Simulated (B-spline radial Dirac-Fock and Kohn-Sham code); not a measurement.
**Sg⁶⁶⁺: scattering cross sections and density moments**

System: Sg⁶⁶⁺ in the configuration [Kr] 4d4 (predicted ground configuration).

Method: configuration-average Dirac-Fock orbitals. Computed with a B-spline atomic structure program.

| Property | Result |
| --- | --- |
| Sum of ⟨r⟩ | 5.455 bohr |
| Sum of ⟨r²⟩ | 1.153 bohr² |
| Sum of ⟨1/r⟩ | 886.89 per bohr |
| Langevin diamagnetic susceptibility | -0.913 × 10⁻⁶ cm³/mol |
| Lamb shielding (α²/3)Σ⟨1/r⟩ | 15740 ppm |

Coherent scattering is the Thomson cross section weighted by f₀², without anomalous dispersion; incoherent scattering is Klein-Nishina weighted by S. The Lamb formula is the non-relativistic shielding expression. Electron correlation is left out. A dash stands where the photon energy is too low for the impulse approximation behind that column.

```
hν (keV)  coherent (b)  incoherent (b)  incoherent per electron (b)
       1          1063               –                            –
       5          1029               –                            –
  8.0478         976.6               –                            –
 17.4793         747.4               –                            –
      30         486.5           6.230                        0.156
      50         276.8           9.258                        0.231
     100         103.8           12.28                        0.307
     200         34.32           12.91                        0.323
```
